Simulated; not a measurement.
Species: CH2N, charge 0, multiplicity 2. 
Coordinates optimised at B3LYP-D3(BJ)/def2-TZVP:
SMILES: [CH2][N]
```xyz
4

C     -0.0120     0.0143    -0.5005
N      0.0177    -0.0210     0.7362
H      0.8654     0.3150    -1.0886
H     -0.9171    -0.2537    -1.0620
```
Charge 0, spin multiplicity 2.

Basis-set convergence of Hartree-Fock and CCSD(T) correlation energies (hartree) with the program. Cores are frozen in the correlated levels unless marked. Open shells are spin-unrestricted. No spin-orbit coupling. Non-relativistic.

The UHF reference is spin-contaminated (<S^2> 0.18 over the pure value in the largest basis). 

| basis | functions | E(HF) | E(corr, CCSD(T)) |
|---|---|---|---|
| def2-SVPD | 56 | -93.36269 | -0.30585 |
| def2-TZVPPD | 108 | -93.46975 | -0.35724 |
| def2-QZVPPD | 192 | -93.47364 | -0.37622 |

Extrapolating the two largest sets (X = 3 and 4) as X^-3: E(corr) = (64·(-0.37622) - 27·(-0.35724))/37 = -0.3901 Eh, an estimate of the basis-set limit. The largest set recovers 96.4 % of it, the smallest 78.4 %.
